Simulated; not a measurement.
A set of 12 reactions (isomerisation), with CCSD(T)/CBS values in kJ/mol:

```csv
reaction,ΔE
`C[SiH]1[SiH2]CS1` → `C=C[SiH2]S[SiH3]`,2.3
`N=C[CH2][GeH3]` → `C=C[NH][GeH3]`,-5.7
`Cc1cc(C)cc(C)c1` → `CCCc1ccccc1`,14.9
`N=C[CH2][GeH3]` → `C1[CH2][GeH2][NH]1`,-8.0
`C=C[SiH2]BF` → `C=C(F)B[SiH3]`,175.1
`[CH3][Al-]([CH3])([CH3])[P+](C)(C)C` → `CC[P+]([AlH3-])(CC)CC`,118.8
`CC(C)C=O` → `CCCC=O`,4.7
`C=C[SiH2]BF` → `C[C@H]1B[Si@@H]1F`,49.3
`CO[SiH2]N[SiH3]` → `C[SiH2]O[SiH2]N`,-158.2
`C=C[SiH2]BF` → `B[Si@@H]1C[C@H]1F`,252.3
`FC1=NCC[SiH2]1` → `F[SiH2]C1C=NC1`,-74.4
`C[CH2][GeH2][NH2]` → `CC[NH][GeH3]`,57.8
```

Program: an electronic-structure code. Geometries: PBE0-D4/def2-TZVP. ΔE: electronic, gas phase. CCSD(T)/CBS adds triple-zeta CCSD(T) − MP2 to the extrapolated MP2 energy (def2 sets, frozen cores). DFT in def2-TZVPP. B3LYP here is the variant with VWN-RPA as its local correlation; programs differ in this. For Ge outer-core shells are correlated without core-valence functions, which leaves a few kJ/mol of doubt a bond. Scalar relativity is left out up to krypton. One conformer a species, not always the lowest.

**Question.** Give the mean, mean absolute and largest difference (level minus CCSD(T)/CBS, kJ/mol) for: PBE-D4, PBE0-D4, B2PLYP, PBE, r2SCAN, B3LYP, MP2/def2-TZVPP, CCSD/def2-TZVPP, CCSD(T)/def2-TZVPP, HF/def2-QZVPP, MP2/def2-QZVPP, SCS-MP2/def2-QZVPP, MP2/CBS(def2), CCSD/CBS(def2). (An estimate is asked.)

**Answer.** Computed: 
```tsv
level	mean	mean absolute	largest
PBE-D4	-1.8	13.5	-40.4
PBE0-D4	-1.3	10.7	-29.1
B2PLYP	0.9	4.4	9.5
PBE	-1.5	13.9	-40.8
r2SCAN	-1.3	10.2	-29.8
B3LYP	1.2	8.1	17.0
MP2/def2-TZVPP	-0.8	4.1	-11.1
CCSD/def2-TZVPP	1.4	3.3	13.6
CCSD(T)/def2-TZVPP	0.9	2.2	4.5
HF/def2-QZVPP	4.1	17.6	64.4
MP2/def2-QZVPP	-1.5	5.3	-13.8
SCS-MP2/def2-QZVPP	-0.7	3.4	-10.0
MP2/CBS(def2)	-1.7	6.0	-15.0
CCSD/CBS(def2)	0.6	2.4	9.8
```

The largest T1 diagnostic in the set is 0.017, for `B[Si@@H]1C[C@H]1F` (customary mark 0.02).

CCSD(T)/CBS is a level of theory with its own doubt, and the functionals carry their triple-zeta basis error, so these figures describe this set and don't rank the functionals.

Wall times of runs on species here (11 to 26 atoms): PBE-D4/def2-TZVPP single point (21 runs), 1 to 6 s each on 2 to 4 threads, plus one NVIDIA H100 GPU for 4 of the runs; MP2/def2-QZVPP single point (21 runs), 6.5 to 63 s each on 2 to 4 threads, plus one NVIDIA H100 GPU for 5 of the runs; PBE0-D4/def2-TZVP relaxation (21 runs), 10 s to 2.7 min each on 2 to 4 threads, plus one NVIDIA H100 GPU for 5 of the runs; CCSD(T)/def2-TZVPP single point (21 runs), 6 s to 25 min each on 2 to 4 threads, plus one NVIDIA H100 GPU for 5 of the runs. They ran on various AMD EPYC, Arm Neoverse and Intel Xeon processors. The hosts and some GPUs were shared, and the program was a development build.
